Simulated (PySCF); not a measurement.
Zero-point energy (kcal/mol) of eight silicon and germanium compounds: PBE-D3(BJ) beside PBE0-D3(BJ), computed with PySCF for isolated molecules in the bases named; differences from unrounded values. The eight are the first of their class met in an unordered collection, after screening for sound electronic states; none was chosen by its value. Each level has its own optimised geometry.

```csv
molecule,basis,PBE0-D3(BJ),PBE-D3(BJ),difference
"BrClH4N2Si, SMILES N[Si](N)(Cl)Br",def2-SVP,35.34,34.22,-1.12
"Si(F)(H)2(nPr) (C3H9FSi), SMILES CCC[SiH2]F",def2-SVP,71.64,69.38,-2.27
"Si(Cl)2(F)(OSiH3) (Cl₂FH₃OSi₂), SMILES F[Si](Cl)(Cl)O[SiH3]",def2-SVP,23.43,22.64,-0.79
"methoxysilylmethanol (C2H8O2Si), SMILES CO[SiH2]CO",def2-SVP,63.91,61.61,-2.29
"C3H6O2Si, SMILES O[SiH](O)C=C=C",def2-SVP,52.88,50.99,-1.89
"CH4ClNOSi2, SMILES Cl[Si@H]1N=CO[SiH2]1",def2-SVP,34.40,33.00,-1.41
"CH13NSi4, SMILES [SiH3]NC[SiH2][SiH2][SiH3]",def2-SVP,80.46,77.87,-2.59
"Si(F)(Cl)2(vinyl) (C₂H₃Cl₂FSi), SMILES C=C[Si](F)(Cl)Cl",def2-SVP,31.24,30.18,-1.06
```

PBE-D3(BJ) lies below PBE0-D3(BJ) in 8 and above it in 0 of the eight; the mean signed difference is -1.68 and the largest -2.59 kcal/mol.
